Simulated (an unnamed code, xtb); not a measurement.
Species: C₃H₅O₂, charge 0, multiplicity 2. It need not be the lowest isomer of its formula. SMILES: [CH2]CC(=O)O
Coordinates optimised at B3LYP-D3(BJ)/def2-TZVP (unnamed code):
```
C
H 1 1.0991
H 1 1.0991 2 103.74
C 1 1.4798 2 112.06 3 121.08
H 4 1.0788 1 120.34 2 121.92
H 4 1.0797 5 119.82 1 180.00
C 1 1.5104 2 107.18 3 -113.20
O 7 1.2016 1 126.37 2 -124.58
O 7 1.3544 8 122.59 1 -180.00
H 9 0.9699 7 106.97 8 0.00
```
Charge 0, spin multiplicity 2.

Harmonic wavenumbers from GFN2-xTB (xtb, at its own minimum), cm⁻¹: 31, 108, 244, 430, 454, 495, 595, 646, 825, 865, 990, 1080, 1115, 1152, 1207, 1307, 1373, 1392, 1800, 2841, 2888, 3149, 3201, 3452.

**Question.** Give the harmonic wavenumbers at B3LYP-D3(BJ)/def2-TZVP (unnamed code, finite differences of forces, unscaled).

**Answer.** 56, 155, 271, 447, 477, 525, 611, 653, 807, 913, 1012, 1106, 1156, 1192, 1304, 1403, 1431, 1450, 1820, 2982, 2987, 3168, 3279, 3730 cm⁻¹. Zero-point energy 47.1 kcal/mol.

**Question.** From these and the geometry, give the ideal-gas thermochemistry at 298.15 K and 1 atm (rigid rotor, harmonic oscillator).

**Answer.** Point group Cs, rotational symmetry number 1. Rotational constants 10.48, 4.036, 2.966 GHz. S(trans) 38.78, S(rot) 25.35, S(vib) 12.37, S(elec, spin only) 1.38, S 77.9 cal/(mol K). H(298) - H(0) 4.36 kcal/mol; G - E(el) 28.2 kcal/mol.
